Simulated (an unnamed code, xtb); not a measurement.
## C5H6F2: 7 structures ranked

7 gas-phase structures of C5H6F2, from a drawn sample of its isomers (lower ones may exist). Each was relaxed with GFN2-xTB; where two conformers were screened, the lower at r2SCAN-D4/def2-SVP is listed:

A. `C=C(F)/C=C(/C)F`, a singlet
B. `FC1=C[C@H](F)CC1`, a singlet
C. `C[C@@H]1C=CC1(F)F`, a singlet
D. `FC1=CC[C@H](F)C1`, a singlet
E. `FC1=CCC[C@@H]1F`, a singlet
F. `FC(F)C1=CCC1`, a singlet
G. `FCC1=C(F)CC1`, a singlet

**Question.** Which do you expect lowest at r2SCAN-D4/def2-SVP, and how would the others follow?

**Answer.** Calculated order at r2SCAN-D4/def2-SVP: B (0.000), D (0.057), E (0.125), A (0.468), C (0.740), F (0.927), G (1.189) eV.

Energies above the lowest of each column, in eV; the last columns are at B3LYP-D3(BJ)/def2-SVP geometries and were run for some of them only (a dash: not run or not comparable):

| structure | GFN2-xTB | HF/STO-3G | r2SCAN-D4/def2-SVP | B3LYP-D3(BJ)/def2-SVP | CCSD(T)/def2-SVP + ΔMP2/def2-TZVPP |
| --- | --- | --- | --- | --- | --- |
| B | 0.039 | 0.008 | 0.000 | 0.000 | 0.000 |
| D | 0.000 | 0.000 | 0.057 | 0.036 | 0.048 |
| E | 0.134 | 0.071 | 0.125 | 0.109 | 0.112 |
| A | 1.000 | 1.646 | 0.468 | 0.422 | 0.597 |
| C | 1.003 | 1.150 | 0.740 | 0.741 | – |
| F | 1.043 | 1.440 | 0.927 | – | – |
| G | 0.996 | 1.350 | 1.189 | – | – |

CCSD(T)/def2-SVP + ΔMP2/def2-TZVPP puts B lowest of those it was run on; GFN2-xTB picks D. Flexible structures stand in one conformer each, not always the lowest. Frequencies (GFN2-xTB) were run for A, B, D, E alone. ΔMP2 is the change of the MP2 energy from the smaller to the larger basis.

Over these structures GFN2-xTB departs from r2SCAN-D4/def2-SVP by 0.174 eV on average once a common shift is removed. The r2SCAN-D4/def2-SVP energy: about 1.3 s on a shared host (unnamed code).

Hardware for the timed runs behind this: 2 threads of Intel Xeon 6975P-C (Granite Rapids). The machines were shared with other jobs. The unnamed code was a development build.
